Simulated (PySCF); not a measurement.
Telling isomers of C₇H₄N₂ apart by NMR

- GFN2-xTB geometry
- shieldings: GIAO PBE0/pcSseg-1
- program: PySCF 2.14.0 with density-fitted response routines
- non-relativistic, gas phase, single conformer, averaged over atoms made equivalent by symmetry, fast rotation or ring inversion

Referencing at the same level of theory: ¹H and ¹³C against TMS. Where no couplings were computed, multiplicities follow the n + 1 count of equivalent neighbours, and m marks all less simple cases (inequivalent or close neighbours, rings, F or P nearby). Shifts are as computed. Against solution values, carbons near 30 ppm lie about +3 ppm off and those near 130 ppm about +5 ppm. Of 1211 compounds with measured shifts, 218 miss one by over three times the rms of a fit or turn the order of signals round; such compounds aren't used in these exercises. OH and NH positions are gas-phase values without hydrogen bonding to other molecules.

(1) Tabulate the signals of `N#CC#Cc1cc[nH]c1`, `C#Cn1cccc1C#N`, `C#CC#C[C@@H](C#N)N=C`, `N#CC/C=C1C=C\1C#N`, `CC#C/C(C#N)=C/C#N` and their relative energies.

(2) What is the quickest way to tell N#CC#Cc1cc[nH]c1 from CC#C/C(C#N)=C/C#N?

(3) What is the quickest way to tell C#Cn1cccc1C#N from C#CC#C[C@@H](C#N)N=C?

(4) What is the quickest way to tell C#Cn1cccc1C#N from N#CC/C=C1C=C\1C#N?

Results:

(1) 
```tsv
SMILES	carbon types	δC	δH	E rel. (kcal/mol)
N#CC#Cc1cc[nH]c1	4×C 3×CH	132.1, 122.2, 121.8, 112.3, 106.3, 82.0, 74.2	7.89 (br s, 1H), 7.24 (m, 1H), 6.87 (m, 1H), 6.70 (m, 1H)	0.0
C#Cn1cccc1C#N	3×C 4×CH	133.4, 130.0, 117.6, 116.9, 114.1, 76.9, 68.4	7.08 (m, 1H), 7.05 (m, 1H), 6.47 (m, 1H), 2.64 (s, 1H)	19.3
C#CC#C[C@@H](C#N)N=C	4×C 2×CH 1×CH2	162.6, 116.1, 79.7, 77.7, 72.8, 71.2, 49.2	8.11 (d, 1H), 7.77 (d, 1H), 5.81 (s, 1H), 1.53 (s, 1H)	76.5
N#CC/C=C1C=C\1C#N	4×C 2×CH 1×CH2	148.2, 127.9, 122.2, 120.2, 112.9, 83.2, 20.1	8.32 (s, 1H), 4.81 (t, 1H), 2.98 (d, 2H)	50.0
CC#C/C(C#N)=C/C#N	5×C 1×CH 1×CH3	124.0, 121.9, 120.0, 118.6, 115.4, 81.9, 6.2	6.01 (s, 1H), 2.38 (s, 3H)	27.8
```

Energies are electronic energies at PBE0/pcSseg-1 on these geometries, without zero-point or thermal terms, each for the one conformer computed, which needn't be the lowest.

(2) Both give the same number of carbon signals, but DEPT or the intensities differ. The first has a substituted aromatic carbon (C) at 106.3 ppm, the second a propargylic methyl carbon (CH3) at 6.2 ppm. Their most deshielded carbons lie at 132.1 and 124.0 ppm. In the proton spectra the most deshielded non-exchanging signals are 7.24 (m, 1H) and 6.01 (s, 1H).

(3) Both give the same number of carbon signals, but DEPT or the intensities differ. The first has an aromatic CH next to a ring nitrogen at 133.4 ppm, the second a C=N carbon (CH2) at 162.6 ppm. In the proton spectra the most deshielded non-exchanging signals are 7.08 (m, 1H) and 8.11 (d, 1H).

(4) Both give the same number of carbon signals, but DEPT or the intensities differ. The first has an alkyne carbon (C) at 76.9 ppm, the second an allylic sp3 CH2 at 20.1 ppm. Their most deshielded carbons lie at 133.4 and 148.2 ppm. In the proton spectra the most deshielded non-exchanging signals are 7.08 (m, 1H) and 8.32 (s, 1H).

Time and hardware: 5 timed runs behind this (PBE0/pcSseg-1 NMR shielding; inputs of 13 atoms) needed 18 to 48 s of wall time each (median 27 s), on one thread of various Arm Neoverse processors. The hosts were shared with other jobs.
